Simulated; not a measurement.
Gas-phase electronic energies from the program, PBE0-D4/def2-TZVP geometries. CCSD(T)/CBS is the MP2 limit (def2-TZVPP, def2-QZVPP) plus CCSD(T) − MP2 in def2-TZVPP, frozen cores. This one scheme is used for every species. Functionals use def2-TZVPP. B3LYP here is the variant with VWN-RPA as its local correlation; programs differ in this. One conformer a species, not always the lowest.

Reaction (ligand exchange at a B–O bond): `COBCN` + NH₃ → `NBCN` + CH₃OH

```csv
level,ΔE (kcal/mol),difference from CCSD(T)/CBS
PBE-D4,2.8,-1.0
PBE0-D4,2.7,-1.1
B3LYP-D4,3.6,-0.2
ωB97M-V,3.5,-0.3
B2PLYP,3.7,-0.1
PBE0,2.5,-1.3
B3LYP,3.3,-0.5
SCS-MP2/def2-TZVPP,3.9,0.1
HF/CBS(def2),4.3,0.5
MP2/CBS(def2),3.7,-0.1
CCSD(T)/CBS,3.8,0
```

Largest T1 diagnostic among the species: 0.012.

CCSD(T)/CBS has its own doubt, a few kJ/mol and more with outer-core shells, so smaller differences from it don't rank the levels.

Wall-clock times of runs on species here: CCSD(T)/def2-QZVPP single point (2 runs), 10 to 87 s each. They ran on 2 threads of AMD EPYC 7R13 (where recorded). Some shared hosts; development build.
